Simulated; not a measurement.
Spin polarisation of the 6d2 shell in the dubnium ion Db3+. Start: [Rn] 5f14 6d(up 1, down 1); electrons of 6d are moved from spin down to spin up, other shells keep equal spins. Method: scalar-relativistic Kohn-Sham, r2SCAN, spin-polarised, spherical densities, finite nucleus; meta-GGA in the generalised Kohn-Sham scheme; Fermi nuclear charge, rms radius of each element as measured or else 0.836 A^(1/3) + 0.57 fm; computed with a radial shooting solver on a logarithmic mesh with Libxc functionals.

moment (Bohr magnetons)  E - E(0) (eV)  e(6d up) (eV)  e(6d down) (eV)  5f down minus up (eV)  6p down minus up (eV)  6s down minus up (eV)
0                                0.000        -27.041          -27.041                 0.000                 0.000                  0.000
0.5                             -0.064        -27.288          -26.772                  0.069                  0.321                  0.123
1                               -0.259        -27.516          -26.474                  0.139                  0.642                  0.246
1.5                             -0.587        -27.729          -26.131                  0.209                  0.963                  0.368
2                               -1.066        -27.933          -25.665                  0.281                  1.284                  0.488

At moment 2 the spin-polarisation energy is -1.066 eV and the 6d exchange splitting 2.268 eV, that is 1.134 eV per Bohr magneton; E = -I m^2/4 would give I = 1.066 eV.

Cost: 5 timed runs behind this took 0.31 to 0.39 s of wall time each (median 0.34 s), on one thread (processor not recorded).
